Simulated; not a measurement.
Basis-set extrapolation for CH7FSi3 (`F[SiH2]C1[SiH2][SiH2]1`) (PBE0-D4/def2-TZVP geometry, frozen core, the Gaussian-basis code of the program). Multiplicity 1, RHF reference.

```tsv
	def2-TZVPP	def2-QZVPP
HF	-1008.283990	-1008.317580
MP2 correlation	-0.790686	-0.852816
CCSD(T) correlation	-0.880408	not run
```

Energies in hartree. Use E(X) = E(∞) + A·exp(−7.88·√X) for Hartree–Fock and E(X) = E(∞) + B·X^(−2.97) for correlation, with X = 3 and 4, and add CCSD(T) minus MP2 of the smaller set to the MP2 limit.

Question: What is the CCSD(T) energy at the basis-set limit?

Answer: HF limit: -1008.317580 + (-0.033590) × 0.13774 = -1008.32221. MP2 limit: -0.852816 + (-0.062130) × 0.74074 = -0.89884. Higher-order term: -0.880408 − (-0.790686) = -0.08972. Total: -1009.31077 hartree, 384.3 kJ/mol below CCSD(T)/def2-TZVPP.

Wall times of runs on this molecule (12 atoms): PBE0-D4/def2-TZVPP single point, 3.7 s; PBE0-D4/def2-TZVP vibrational analysis, 2.8 min. They ran on 4 threads of AMD EPYC 7B13. The hosts were shared, and the program was a development build.
